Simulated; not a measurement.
`N[AsH][SiH3]` + `B/C=C/B` → `B[AsH]N` + `B/C=C/[SiH3]` at 700 K and 1 bar (redistribution).

Computed with an electronic-structure code on PBE0-D4/def2-TZVP structures; ΔE is electronic, products minus reactants. CCSD(T)/CBS adds triple-zeta CCSD(T) − MP2 to the extrapolated MP2 energy (def2 sets, frozen cores). Double bonds are as drawn, so ΔE can hold a change between cis and trans. For As outer-core shells are correlated without core-valence functions, which leaves a few kJ/mol of doubt a bond. Scalar relativity is left out up to krypton. Each species was taken in one conformer, which may not be the lowest.

| species | CCSD(T)/CBS energy (Eh) | H − E (kJ/mol) | S (J/(mol·K)) |
| --- | --- | --- | --- |
| `N[AsH][SiH3]` | -2582.38925 | 224.0 | 429.4 |
| `B/C=C/B` | -129.23773 | 260.1 | 403.6 |
| `B[AsH]N` | -2317.47891 | 203.6 | 394.0 |
| `B/C=C/[SiH3]` | -394.14024 | 280.1 | 438.9 |

H − E and S are ideal-gas, rigid-rotor, harmonic terms from PBE0-D4/def2-TZVP, for one conformer and one mirror image of each species. 1 Eh = 2625.50 kJ/mol, R = 8.31446 J/(mol·K).

Q: By hand: ΔE, ΔH, ΔS and ΔG.

A: ΔE = (-2317.47891) + (-394.14024) − (-2582.38925) − (-129.23773) = 0.00783 Eh = 20.6 kJ/mol. Δ(H − E) = 203.6 + 280.1 − 224.0 − 260.1 = -0.4, so ΔH = 20.2 kJ/mol. ΔS = 394.0 + 438.9 − 429.4 − 403.6 = -0.1 J/(mol·K). ΔG = 20.2 − 700 × (-0.1)/1000 = 20.3 kJ/mol.

Q: By hand: the equilibrium constant, and the temperature at which ΔG would vanish if ΔH and ΔS stayed fixed.

A: log₁₀ K = −ΔG/(RT ln 10) = -1.5. ΔH and −TΔS have one sign here, so there is no such temperature. One of them is within its doubt of zero, so this could turn.

The number of gas molecules stays the same, so ΔS is small and ΔH decides. A doubt of 5 kJ/mol in ΔE shifts log₁₀ K by 0.4 here. Other conformers and mirror images would add mixing entropy, several J/(mol·K) or more a flexible species. These are equilibria of isolated gas molecules and say nothing of rates. Largest T1 diagnostic: 0.014 (customary marks: 0.02 for closed shells, 0.045 for open ones).

Wall-clock times of runs on species here (8 to 11 atoms): PBE0-D4/def2-TZVP relaxation (4 runs), 18 to 61 s each; PBE0-D4/def2-TZVP vibrational analysis (4 runs), 77 s to 3.2 min each. They ran on 2 threads of Arm Neoverse V1 or Arm Neoverse V2. The hosts were shared with other jobs. The program was a development build.
